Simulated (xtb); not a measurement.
xtb input (GFN2-xTB):

```bash
xtb mol.xyz --gfn 2 --sp --chrg -1 --uhf 2
```
mol.xyz:
```
1

Ir     0.00000000     0.00000000     0.00000000
```

End of the output:

```
         :::::::::::::::::::::::::::::::::::::::::::::::::::::
         ::                     SUMMARY                     ::
         :::::::::::::::::::::::::::::::::::::::::::::::::::::
         :: total energy              -3.586369373086 Eh    ::
         :: gradient norm              0.000000000000 Eh/a0 ::
         :: HOMO-LUMO gap              1.030626553015 eV    ::
         ::.................................................::
         :: SCC energy                -3.586369373086 Eh    ::
         :: -> isotropic ES            0.403876648431 Eh    ::
         :: -> anisotropic ES          0.000000000000 Eh    ::
         :: -> anisotropic XC          0.000000000000 Eh    ::
         :: -> dispersion              0.000000000000 Eh    ::
         :: repulsion energy           0.000000000000 Eh    ::
         :: add. restraining           0.000000000000 Eh    ::
         :: total charge              -1.000000000212 e     ::
         :::::::::::::::::::::::::::::::::::::::::::::::::::::

           -------------------------------------------------
          |                Property Printout                |
           -------------------------------------------------

    * Orbital Energies and Occupations

         #    Occupation            Energy/Eh            Energy/eV
      -------------------------------------------------------------
         1        1.8000            0.2513873               6.8406
         2        1.8000            0.2513873               6.8406
         3        1.8000            0.2513873               6.8406
         4        1.8000            0.2513873               6.8406
         5        1.8000            0.2513873               6.8406
         6        1.0000            0.3295542               8.9676 (HOMO)
         7                          0.3674290               9.9983 (LUMO)
         8                          0.3674290               9.9983
         9                          0.3674290               9.9983
Note: The following floating-point exceptions are signalling: IEEE_DENORMAL
normal termination of xtb
      -------------------------------------------------------------
                  HL-Gap            0.0378748 Eh            1.0306 eV
             Fermi-level            0.3003370 Eh            8.1726 eV

     #   Z          covCN         q      C6AA      α(0)
     1  77 Ir       0.000    -1.000   786.783    60.390

 Mol. C6AA /au·bohr⁶  :        786.783473
 Mol. C8AA /au·bohr⁸  :      86523.306228
 Mol. α(0) /au        :         60.390280

Wiberg/Mayer (AO) data.
largest (>0.10) Wiberg bond orders for each atom

 ---------------------------------------------------------------------------
     #   Z sym  total        # sym  WBO       # sym  WBO       # sym  WBO
 ---------------------------------------------------------------------------
     1  77 Ir   0.000
 ---------------------------------------------------------------------------

molecular dipole:
                 x           y           z       tot (Debye)
 q only:        0.000       0.000       0.000
   full:        0.000       0.000       0.000       0.000
molecular quadrupole (traceless):
                xx          xy          yy          xz          yz          zz
 q only:        0.000       0.000       0.000       0.000       0.000       0.000
  q+dip:        0.000       0.000       0.000       0.000       0.000       0.000
   full:        0.000       0.000       0.000       0.000       0.000       0.000

           -------------------------------------------------
          | TOTAL ENERGY               -3.586369373086 Eh   |
          | GRADIENT NORM               0.000000000000 Eh/α |
          | HOMO-LUMO GAP               1.030626553015 eV   |
           -------------------------------------------------

------------------------------------------------------------------------
------------------------------------------------------------------------
 total:
 SCF:
```
